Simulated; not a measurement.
A nudged elastic band was laid between two geometries of CH6GaNSSi (11 atoms, charge 0, multiplicity 1).

Level of theory: RKS LDA/def2-SVP.

- movable images: 5
- climbing image: yes
- spring: 5.0 eV/Å²
- optimiser: quadratic models (default)
- start path: through a guess of the saddle point
- force threshold: 0.03 eV/Å
- iteration limit: 60
- end points: relaxed

First end point:

```xyz
11
Properties=species:S:1:pos:R:3
Ga -0.511 0.293 1.901
N -0.046 -0.020 0.170
C 0.040 -1.301 -0.508
S 0.551 -0.826 -2.233
Si 0.408 1.028 -1.160
H -0.502 1.804 2.293
H -0.861 -0.952 2.775
H -0.929 -1.850 -0.554
H 0.808 -1.985 -0.078
H 1.689 1.807 -0.980
H -0.648 2.003 -1.624
```

Last end point:

```xyz
11
Properties=species:S:1:pos:R:3
Ga -0.427 0.361 2.019
N -0.325 0.286 0.206
C 0.028 -0.847 -0.549
S 1.225 -0.224 -1.852
Si -0.285 1.659 -0.997
H -0.759 1.760 2.616
H -0.183 -1.005 2.743
H -0.799 -1.236 -1.199
H 0.484 -1.696 0.014
H 2.254 0.016 -0.974
H -1.212 0.926 -2.026
```

(1) Which bonds break or form, and what moves?

(2) What energy profile does the band end with?

(3) What is the geometry of the highest image?

(4) What are the harmonic wavenumbers there?

Answers

(1) Bonds broken: Si5–H10. Bonds formed: S4–H10.

(2) The run converged. The highest image is number 3 of 0 to 6, 213.7 kJ/mol above the first end and 72.8 kJ/mol above the last; the last end lies 140.9 kJ/mol above the first. A vibrational analysis at the climbing image gives one clearly imaginary mode, 774i cm⁻¹: a first-order saddle point. The orbitals stay closed-shell, which can raise the energy where a bond breaks towards radicals; this wasn't checked here.

```
image  path coordinate (Å)  energy (kJ/mol)  Si5–H10 (Å)  S4–H10 (Å)
    0                 0.00              0.0         1.51        3.13
    1                 0.57             21.4         1.49        2.79
    2                 1.14            133.6         1.49        2.23
    3                 1.71            213.7         1.64        1.68
    4                 2.40            179.7         2.32        1.38
    5                 3.08            146.7         2.88        1.37
    6                 3.77            140.9         3.02        1.37
```

(3) 
```xyz
11
Properties=species:S:1:pos:R:3
Ga -0.481 0.246 1.994
N -0.154 0.109 0.213
C 0.055 -1.082 -0.547
S 0.963 -0.578 -2.097
Si 0.306 1.452 -0.876
H -0.579 1.730 2.473
H -0.633 -1.080 2.801
H -0.889 -1.547 -0.928
H 0.627 -1.872 -0.007
H 1.703 0.724 -1.340
H -0.918 1.897 -1.686
```

(4) 774i, 34, 115, 193, 261, 296, 328, 445, 487, 539, 560, 671, 681, 730, 854, 915, 953, 1124, 1180, 1225, 1403, 1611, 1953, 1971, 1987, 2901, 2980 cm⁻¹.

The run took 2.5 min on 2 threads of Arm Neoverse V2, with other jobs on the host, peak memory 0.19 GiB.
